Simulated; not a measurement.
Pulling on the Pb1–F3 bond in FHPb (SMILES [F][PbH]) (multiplicity 1 held, fragments rigid). Energies count from the point at 2.069 Å.
Geometry at that point (charge 0, multiplicity 1):
```tsv
atom	x (Å)	y (Å)	z (Å)
Pb	-0.0639	-0.1197	0.1499
H	-1.0398	-1.0734	-1.1273
F	0.6977	1.2100	-1.2402
```

R- and RO- levels are restricted; in cc, def2 and unpolarised 6-31G sets they are followed outwards from rest. Unrestricted levels (U-) break spin symmetry where that is lower. Levels need not reach the same state.

Frozen-core correlation. Filled d and f shells under p-block atoms count as core.

Programs: an electronic-structure code (Gaussian basis) for Hartree–Fock, density functionals and correlated methods.  In def2 rows elements past Kr take small-core potentials, without spin–orbit coupling.

One of these levels gives 99.03 kcal/mol for the energy at R = 6.621 Å. Which?
A. U-HF/def2-SVP
B. R-CCSD(T)/def2-SVP
C. U-SCS-MP2/def2-SVP
D. R-MP2/def2-SVP

C, U-SCS-MP2/def2-SVP. The others give 60.47 (U-HF/def2-SVP), 139.15 (R-MP2/def2-SVP), -693.82 (R-CCSD(T)/def2-SVP). The R-CCSD(T) curve has turned over and fallen far below its starting point: this is a failure of coupled cluster on a closed-shell reference as the bond breaks, not the bond's true energy.

Doubts at one or more of the structures used: a spin-contaminated determinant (U-HF/def2-SVP, U-SCS-MP2/def2-SVP); a restricted determinant that unrestricted orbitals would lower (R-MP2/def2-SVP, R-CCSD(T)/def2-SVP); other coupled-cluster roots lie near (R-CCSD(T)/def2-SVP); T1 above 0.05 (R-CCSD(T)/def2-SVP).

The program is an electronic-structure code.
